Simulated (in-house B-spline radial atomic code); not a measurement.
Removing one electron from the einsteinium ion Es³⁵⁺

Closed shell [Kr] 4d10 4f14 5s2 (5p1/2)2. Computed with an all-electron radial atomic-structure program (B-spline basis): Koopmans values of Dirac-Hartree-Fock plus a diagonal self-energy, in second order or with its direct term screened (direct RPA, with the hole-particle interaction, or full time-dependent Hartree-Fock), linearised in energy; no-pair Dirac-Coulomb Hamiltonian, finite nucleus. Shifts add to the Koopmans value (the ΔSCF shift is orbital relaxation alone); the final value takes TDHF screening with Breit and QED.

The shells are closed in jj coupling only; the real ground state mixes other jj configurations.

Command:
```bash
python run_mb.py task.json out
```
Settings (nuclear radius in fm, box in bohr, cutoff in hartree; a minus after a letter marks j = l - 1/2):
```
basis_form          2
Z                   99
core_configuration  [Kr] 4d10 4f14 5s2 5p-2
rms_radius          5.85048
mass_number         252
speed_of_light      137.036
box_radius          3.224
lmax                7
intervals           57
virtual_cutoff      39204.0
```

Time taken, with all properties: 89 s on 1 thread of Arm Neoverse V2 (shared host).

Energies in eV:

```csv
subshell,Koopmans,ΔSCF shift,second order,direct RPA,hole-particle,TDHF,Breit + QED,final
5p1/2,1324.10,-0.589,?,?,?,?,?,?
5s1/2,1407.34,-0.616,1.073,1.271,1.085,1.093,-2.763,1405.67
```

What does the self-energy do to 5p1/2?

It shifts the removal energy by 1.589 eV in second order, 1.522 with direct RPA, 1.557 with the hole-particle term and 1.585 with TDHF screening (quasi-particle weight 0.996); Breit and QED add -2.534 eV. The final value is 1323.15 eV, against 1310 ± 70 eV (NIST, tabulated theory).
